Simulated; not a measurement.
Values are calculated unless marked as measured or tabulated.
Cd III, configuration [Kr] 4d9 5p1 (not the ground configuration).

Level of theory: Dirac Kohn-Sham, exchange-only PBE, spin-unpolarised, spherical densities, point nucleus; open shells fill j = l - 1/2 first (a radial shooting solver on a logarithmic mesh with Libxc functionals).

Energy parts (eV):
| part | energy |
|---|---|
| total | -152165.874 |
| kinetic | 159635.683 |
| electron-nucleus | -368169.475 |
| Hartree | 60486.869 |
| exchange | -4118.952 |

Orbitals (lengths in bohr, moments of r in powers of bohr; r(max) is where P^2 peaks; r(90%) holds 90 % of the orbital's charge):
orbital	occ.	eigenvalue (eV)	r(90%)	<1/r>	r(max)	small-component weight
1s1/2	2	-26535.66	0.0546	50.65	0.01967	3.10e-02
2s1/2	2	-3959.583	0.203	11.69	0.1114	6.51e-03
2p1/2	2	-3687.900	0.182	11.67	0.08596	6.53e-03
2p3/2	4	-3495.406	0.189	10.94	0.09031	6.25e-03
3s1/2	2	-757.8767	0.528	4.104	0.3240	1.85e-03
3p1/2	2	-649.0437	0.527	4.011	0.3104	1.79e-03
3p3/2	4	-614.6670	0.542	3.831	0.3205	1.72e-03
3d3/2	4	-422.1022	0.526	3.671	0.2640	1.60e-03
3d5/2	6	-415.1149	0.531	3.625	0.2669	1.58e-03
4s1/2	2	-130.0203	1.27	1.587	0.7948	4.81e-04
4p1/2	2	-94.9786	1.38	1.469	0.8272	4.24e-04
4p3/2	4	-89.0648	1.42	1.412	0.8518	4.02e-04
4d3/2	4	-35.1636	1.89	1.109	0.9637	2.63e-04
4d5/2	5	-34.4029	1.91	1.094	0.9737	2.57e-04
5s1/2	0	-23.1680	3.50	0.5361	2.102	7.22e-05
5p1/2	1	-16.4208	4.21	0.4444	2.466	5.05e-05
5p3/2	0	-15.8883	4.33	0.4303	2.545	4.79e-05
5d3/2	0	-8.2097	6.57	0.2795	3.965	2.30e-05
5d5/2	0	-8.1626	6.61	0.2780	3.996	2.30e-05

The highest occupied level is 5p1/2 at -16.421 eV. The configuration is held as typed, so some empty levels lie below it. The density falls to 0.001 e/bohr^3 at r = 3.92 bohr.

Run time: the calculation behind this took 0.18 s of wall time on one thread (processor not recorded).
